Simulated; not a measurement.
Results of a calculation; reference values are marked as such.
Rh3+, configuration [Ar] 3d10 4s1 4p6 4d7 (not the ground configuration). Code: a radial shooting solver on a logarithmic mesh with Libxc functionals. Model: scalar-relativistic Kohn-Sham, SCAN, spin-polarised, spherical densities, finite nucleus; open shells are filled with parallel spins first (spin-orbit coupling, left out, can overturn this in heavy ions); meta-GGA in the generalised Kohn-Sham scheme; Fermi nuclear charge, rms radius 4.4945 fm.

Local quantities along the radius. ELF = 1/(1 + alpha^2) is the electron localisation function; alpha = (tau - tau_W)/tau_unif compares the Pauli kinetic energy density with that of the uniform gas (summed over spins); 4 pi r^2 rho is in e/bohr; r v_xc is r times the local exchange-correlation potential of spin up (hartree bohr, multiplicative part alone). tau is taken from the large components.

| r (bohr) | ELF | alpha | 4 pi r^2 rho | r v_xc |
|---|---|---|---|---|
| 0.00259 | 0.999 | 0.02390 | 5.554 | -0.1548 |
| 0.003427 | 0.999 | 0.02601 | 8.741 | -0.1879 |
| 0.004534 | 0.999 | 0.02954 | 13.43 | -0.2292 |
| 0.005999 | 0.999 | 0.03534 | 19.97 | -0.2794 |
| 0.007938 | 0.998 | 0.04513 | 28.48 | -0.3387 |
| 0.0105 | 0.996 | 0.06263 | 38.43 | -0.4061 |
| 0.0139 | 0.991 | 0.09645 | 48.27 | -0.4801 |
| 0.01839 | 0.972 | 0.1686 | 55.40 | -0.5613 |
| 0.02433 | 0.898 | 0.3369 | 57.21 | -0.6735 |
| 0.03219 | 0.654 | 0.7268 | 53.56 | -0.5068 |
| 0.04259 | 0.359 | 1.336 | 49.22 | -0.7215 |
| 0.05635 | 0.344 | 1.381 | 51.85 | -0.7102 |
| 0.07456 | 0.588 | 0.8367 | 63.17 | -1.163 |
| 0.09865 | 0.759 | 0.5634 | 71.82 | -1.075 |
| 0.1305 | 0.672 | 0.6987 | 64.54 | -1.097 |
| 0.1727 | 0.347 | 1.371 | 49.65 | -1.064 |
| 0.2285 | 0.389 | 1.254 | 48.92 | -0.9475 |
| 0.3024 | 0.710 | 0.6385 | 56.57 | -1.452 |
| 0.4001 | 0.757 | 0.5669 | 45.89 | -1.497 |
| 0.5293 | 0.382 | 1.273 | 23.10 | -1.178 |
| 0.7004 | 0.213 | 1.920 | 13.93 | -1.107 |
| 0.9267 | 0.664 | 0.7107 | 15.13 | -1.433 |
| 1.226 | 0.711 | 0.6373 | 11.85 | -1.476 |
| 1.622 | 0.476 | 1.050 | 5.526 | -1.050 |
| 2.147 | 0.163 | 2.265 | 1.619 | -0.6105 |
| 2.84 | 0.024 | 6.349 | 0.2845 | -0.4297 |
| 3.758 | 0.001 | 27.02 | 0.02496 | -0.2121 |
| 4.972 | 0.000 | 220.1 | 0.0008248 | -0.06083 |

On this mesh the ELF has minima near r = 0.049, 0.20, 0.61 bohr, which separate the shells, and maxima near 0.099 (0.76), 0.35 (0.77), 1.1 (0.74).

Self-consistent cycle (total energy in hartree, residual of the potential): 1: -4771.895161, 9e+00; 2: -4777.859555, 4e+00; 3: -4779.946707, 9e-01; 4: -4779.986150, 4e-01; 5: -4780.015453, 3e-02; 6: -4780.015331, 1e-02; 7: -4780.015285, 2e-03; 8: -4780.015271, 5e-04; 9: -4780.015267, 2e-04; 10: -4780.015267, 4e-05; 11: -4780.015267, 2e-05; 12: -4780.015267, 1e-05; 13: -4780.015267, 2e-06.

Run time: the run behind this took 0.27 s of wall time on one thread (processor not recorded).
